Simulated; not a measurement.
# A barrier at the coupled-cluster level

Start structure (C2H8BN, singlet), relaxed at PBE0-D4/def2-TZVP:

```
atom    x (Å)    y (Å)    z (Å)
  B1   0.1004  -0.1186  -0.1095
  C2   0.8517   0.8339   0.8992
  N3   0.8385  -0.9870  -0.9193
  H4   1.8426  -1.0387  -0.8982
  C5  -1.4737  -0.1026  -0.2163
  H6   1.9409   0.7406   0.8774
  H7   0.6030   1.8818   0.6993
  H8   0.5220   0.6430   1.9263
  H9   0.4151  -1.6166  -1.5794
 H10  -1.8287   0.8940  -0.5006
 H11  -1.9302  -0.3120   0.7571
 H12  -1.8816  -0.8177  -0.9361
```

The step: C₂H₈BN ([CH3][B]([CH3])[NH2]) → CH₄BN ([CH3][B][NH]) + CH₄; bonds formed: C2–H4; bonds broken: B1–C2, N3–H4. Basis: def2-TZVPP and def2-QZVPP; cores frozen in the correlated methods. Extrapolation: Hartree–Fock as exp(−7.88 √X), correlation as X^−2.97. Energies below are by CCSD(T) at an estimated basis limit (MP2 extrapolated from triple and quadruple zeta, plus CCSD(T) − MP2 in triple zeta).

Task: What are the electronic barrier and the energy of the step, from the start structure to the end structure? (To be estimated.)

Result: By the calculation: Barrier 80.54 kcal/mol; step energy 29.35 kcal/mol (uphill); reverse barrier, their difference, 51.19 kcal/mol. Barrier and step energy count from the start structure, the reverse barrier from the end structure.

The saddle point: One imaginary mode of 1366i cm⁻¹.
```csv
pair,start (Å),saddle (Å),end (Å)
C2–H4,2.78,1.30,1.09
B1–C2,1.58,1.85,3.72
N3–H4,1.01,1.40,3.11
```

Zero-point energy (harmonic, PBE0-D4): ZPE is 65.83 kcal/mol at the start and 60.99 kcal/mol at the saddle, so the barrier goes from 80.54 to 75.70 kcal/mol.

The T1 diagnostic stays at or below 0.013.

Labels in which every atom is bracketed show which atoms are joined, not bond orders.

For scale, one of the runs: CCSD(T)/def2-TZVPP, 236 basis functions, launched by `dft run in.yaml --threads 4 --pin off --events-out ev --progress --plain --max-ram 9574MiB`. Hardware: 4 CPU threads of an Arm Neoverse V1, shared host. Wall time 79 s; peak host memory 4.5 GiB.
